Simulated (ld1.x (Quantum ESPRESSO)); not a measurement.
Plane-wave convergence, ultrasoft potential for nitrogen

nitrogen, ultrasoft, made with ld1.x (Quantum ESPRESSO) 7.5 (PBE, scalar-relativistic). Core [He], reference 2s2 2p3. Waves: 2s (bound): rcut 0.85, rcutus 1.00 bohr; 2s channel at -0.95 Ry: rcut 0.85, rcutus 1.00 bohr; 2p (bound): rcut 2.20, rcutus 2.90 bohr; 2p channel at 3.95 Ry: rcut 2.20, rcutus 2.90 bohr; 3d channel at 0.25 Ry: rcut 1.90, rcutus 2.10 bohr; 3d channel at 2.9 Ry: rcut 1.90, rcutus 2.10 bohr. Local part: all-electron potential smoothed inside 0.95 bohr (lloc = -1). Core correction: Bessel-smoothed model core inside 0.95 bohr. Augmentation charge: PSQ, radius 0.85 bohr.

The pseudo-atom Hamiltonian at the reference potential is diagonalised in spherical Bessel functions j_l(qr) that vanish at 20 bohr, with q² up to the cutoff. All-electron valence levels (Ry): 2s -1.3658, 2p -0.5211.

How do the lowest levels (Ry) of each channel move with the cutoff, and are there ghosts?

```
cutoff (Ry)     s #1     s #2     p #1    d #1    d #2    f #1  Σ f·Δε (mRy)
          8  -1.3511  -0.0133  -0.5196  0.0768  0.1802  0.1195          34.0
         12  -1.3622  -0.0137  -0.5210  0.0768  0.1802  0.1195           7.8
         18  -1.3626  -0.0138  -0.5211  0.0768  0.1802  0.1195           6.4
         25  -1.3640  -0.0138  -0.5211  0.0768  0.1802  0.1195           3.6
         35  -1.3655  -0.0139  -0.5211  0.0768  0.1802  0.1195           0.7
         45  -1.3656  -0.0139  -0.5211  0.0768  0.1802  0.1195           0.4
        400  -1.3658  -0.0139  -0.5211  0.0768  0.1802  0.1195           0.0
```

Result: no extra level below or beside the all-electron valence levels (s, p, d, f tested); 10 mRy is reached at 12 Ry and 1 mRy at 35 Ry.

Its largest configuration-test error is +309 meV.

Cost: the calculation behind this took 0.85 s of wall time on one thread (processor not recorded).
